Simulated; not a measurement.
Start from `CB[CH](F)[SbH2]` and change one atom or group to get `CB[CH2][SbH2]`.

PBE0-D4/def2-TZVP geometries, multiplicity 1. Each molecule was computed in one conformer, which needn't be the lowest.

Elements past krypton have def2 core potentials.  Spin–orbit coupling is left out; it splits and shifts lone-pair levels of the heavy atoms by tenths of an eV.

| property | `CB[CH](F)[SbH2]` |
| --- | --- |
| size of the dipole moment (ωB97M-V/def2-TZVPP) / D | 1.73 |
| LUMO energy (PBE0/def2-TZVPP) / eV | -1.06 |
| LUMO energy (PBE/def2-TZVPP) / eV | -1.85 |
| LUMO energy (ωB97M-V/def2-TZVPP) / eV | 0.62 |
| HOMO energy (B3LYP/def2-TZVPP) / eV | -7.12 |
| HOMO–LUMO gap (ωB97M-V/def2-TZVPP) / eV | 9.97 |

**Question.** What does the change do to each property? (An estimate is asked.)

**Answer.** The calculation gave: 
| property | `CB[CH2][SbH2]` | shift |
| --- | --- | --- |
| size of the dipole moment (ωB97M-V/def2-TZVPP) / D | 1.02 | -0.71 |
| LUMO energy (PBE0/def2-TZVPP) / eV | -0.72 | 0.34 |
| LUMO energy (PBE/def2-TZVPP) / eV | -1.54 | 0.31 |
| LUMO energy (ωB97M-V/def2-TZVPP) / eV | 0.95 | 0.33 |
| HOMO energy (B3LYP/def2-TZVPP) / eV | -7.10 | 0.02 |
| HOMO–LUMO gap (ωB97M-V/def2-TZVPP) / eV | 10.26 | 0.29 |

Dipoles are sizes alone; their direction can turn.

Positive LUMOs are unbound, so they and the gaps depend on the basis.

B3LYP here is the variant with VWN-RPA as its local correlation; programs differ in this.

Wall times of runs on species here (12 atoms): PBE0-D4/def2-TZVPP single point (2 runs), 2.3 to 3.1 s each; B97M-V/def2-TZVPP single point, 7.5 s; wB97M-V/def2-TZVPP single point (2 runs), 7.5 to 11 s each; PBE0-D4/def2-TZVP relaxation (2 runs), 46 to 60 s each; PBE0-D4/def2-TZVP vibrational analysis, 3 min. They ran on 4 threads of Intel Xeon Platinum 8488C (where recorded). Some hosts were shared with other jobs. The program was a development build.
